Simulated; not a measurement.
The numbers below are computed, except where a source is named.
Correlation energies from several functionals, in hartree. Species: Rf4+ [Rn] 5f14; La42+ [Ne] 3s2 3p3. Code: a radial shooting solver on a logarithmic mesh with Libxc functionals. Model: non-relativistic Kohn-Sham, PBE, spin-polarised, spherical densities, point nucleus. Every spin shell is full or empty, so the densities are truly spherical. Functionals are evaluated on that one density, not self-consistently.

functional     Rf4+     La42+
PW92        -11.044   -1.8164
VWN5        -11.087   -1.8226
PZ          -11.058   -1.8110
Wigner      -5.4703  -0.75613
PBE         -6.6535  -0.65456
PBEsol      -7.3985  -0.78496
P86         -7.4388   -1.0188
OP (B88)    -5.5863  -0.72757
TPSS        -6.6501  -0.66171
revTPSS     -6.6931  -0.66959
SCAN        -6.7086  -0.67905
Tao-Mo      -6.5377  -0.61232

Cost: of two timed runs behind this, the shorter needed 0.11 s of wall time and the longer 0.28 s, on one thread (processor not recorded).
